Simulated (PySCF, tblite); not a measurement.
Isomers of C5H10O3Si, one GFN2-xTB conformer each. Single-point energies are computed at PBE0/pcSseg-1 (PySCF, gas phase, no added dispersion term), electronic only.

```tsv
SMILES	GFN2-xTB relative energy (kJ/mol)
CO[SiH2]CC(=C=O)OC	0.0
COC(OC)[SiH2]C=C=O	99.4
```

Conformers: `[CH3:1][O:2][SiH2:3][CH2:4][C:5](=[C:6]=[O:7])[O:8][CH3:9]` with C1–O2–Si3–C4 -179°, O2–Si3–C4–C5 -57°, Si3–C4–C5–C6 133°, C4–C5–O8–C9 170°; `[CH3:1][O:2][CH:3]([O:4][CH3:5])[SiH2:6][CH:7]=[C:8]=[O:9]` with C1–O2–C3–O4 -63°, O2–C3–O4–C5 -67°, O2–C3–Si6–C7 43°, C3–Si6–C7–C8 -5°.

What does PBE0/pcSseg-1 give for the same structures?

```
            SMILES  PBE0/pcSseg-1 E (Eh)  PBE0/pcSseg-1 (kJ/mol)  GFN2-xTB (kJ/mol)  point group
CO[SiH2]CC(=C=O)OC            -711.01701                     0.0                0.0           C1
COC(OC)[SiH2]C=C=O            -711.00930                    20.2               99.4           C1
```

Both levels put the same isomer lowest. As drawn, the lower has an Si–O bond, which the higher lacks.

Which frontier levels, dipoles and rotational constants go with these structures?

| SMILES | HOMO (eV, PBE0/pcSseg-1) | LUMO (eV) | dipole (D) | A, B, C (MHz) |
| --- | --- | --- | --- | --- |
| CO[SiH2]CC(=C=O)OC | -5.75 | -1.36 | 2.21 | 1901, 802.6, 770.3 |
| COC(OC)[SiH2]C=C=O | -7.12 | -0.76 | 1.38 | 2156, 909.2, 748.1 |

What happens when harmonic zero-point energies from GFN2-xTB frequencies are added?

| SMILES | ZPE (kJ/mol) | electronic (kJ/mol) | with ZPE (kJ/mol) |
| --- | --- | --- | --- |
| CO[SiH2]CC(=C=O)OC | 366.7 | 0.0 | 0.0 |
| COC(OC)[SiH2]C=C=O | 364.3 | 20.2 | 17.8 |

The zero-point energies span 2.4 kJ/mol. The order is unchanged.

Wall times with 19 atoms in the input: PBE0/pcSseg-1 NMR shielding in PySCF (2 runs), 83 to 85 s each. They ran on one thread of Arm Neoverse N1. The hosts were shared with other jobs, which can slow a run.
